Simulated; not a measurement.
Species: In15Sb15H36 rod of 6 cages, charge 0, multiplicity 1, gas phase. Level: PBE-D3(BJ)/def2-SVP. def2 core potentials replace the inner electrons of In, Sb. 1 Ha = 27.2114 eV.

```json
[
 {"state (all at the geometry of the parent)": "parent, N electrons", "total energy (Ha)": "-6477.95990"},
 {"state (all at the geometry of the parent)": "N − 1 electrons", "total energy (Ha)": "-6477.73224"},
 {"state (all at the geometry of the parent)": "N + 1 electrons", "total energy (Ha)": "-6478.04884"}
]
```

The Kohn–Sham HOMO–LUMO gap of the parent is 1.37 eV, and the atom farthest from the centroid lies 10.7 Å from it.

**Question.** Work out the vertical ionisation energy, the vertical electron affinity and the fundamental gap. Read what the fundamental gap exceeds the Kohn–Sham gap by as a charging energy e²/C, and give C and the radius of a conducting sphere of that capacitance.

**Answer.** IE = E(N − 1) − E(N) = 0.22766 Ha = 6.19 eV. EA = E(N) − E(N + 1) = 0.08894 Ha = 2.42 eV. Both are measured against an electron at rest far away. Fundamental gap IE − EA = 3.77 eV. The basis has no diffuse functions, which puts the anion too high, so the affinity is too small and the gap too large. Charging energy U = 3.77 − 1.37 = 2.40 eV. C = e²/U = 0.1602 aF·eV / 2.40 eV = 0.067 aF. A sphere has C = 4πε₀R, so R = 14.40 eV·Å / U = 6.0 Å, against 10.7 Å to the farthest nucleus. The reading is a model: it holds as far as a semilocal functional adds the electron as a classical charge, and a dielectric around the species lowers U.
